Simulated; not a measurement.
Someone proposes this structure and relaxes it. [SiBr3]−, start shape: trigonal planar.

```xyz
4

Si     0.0000     0.0000     0.0000
Br     2.2490     0.0000     0.0000
Br    -1.1245     1.9477     0.0000
Br    -1.1245    -1.9477     0.0000
```
Charge -1, spin multiplicity 1.

Calculation: PBE0/def2-TZVPD, restricted.

After 8 energy evaluations the energy has fallen by 27.4 kcal/mol and the intended bonds are there, in a shape that is trigonal planar. The end point (D3h): saddle of order 3, 216i, 41i, 40i cm⁻¹. The lowest imaginary mode moves mainly Si1. The symmetry of the start probably held the run here.
Followed downhill from there, the structure relaxes by a further 32.3 kcal/mol and now the bonds are those of the previous point, in a shape that is pyramidal, angles summing to 296° (now against before: Br–Si 2.38 against 2.54 Å; sorted bond angles differing by up to 22°). The end point (C3v): minimum.

Final distances Si1–Br2 2.382 Å, Si1–Br3 2.382 Å, Si1–Br4 2.382 Å; angles at Si1 99, 99, 99°.

Bonds are judged by distance (1.2 times the sum of covalent radii, 1.32 for bridging hydrogen, 1.5 where pieces are held stiffly; atoms across a flat four-ring of two O, N, S or halogen bridges, and doubly bridged s-block atoms, are not joined).
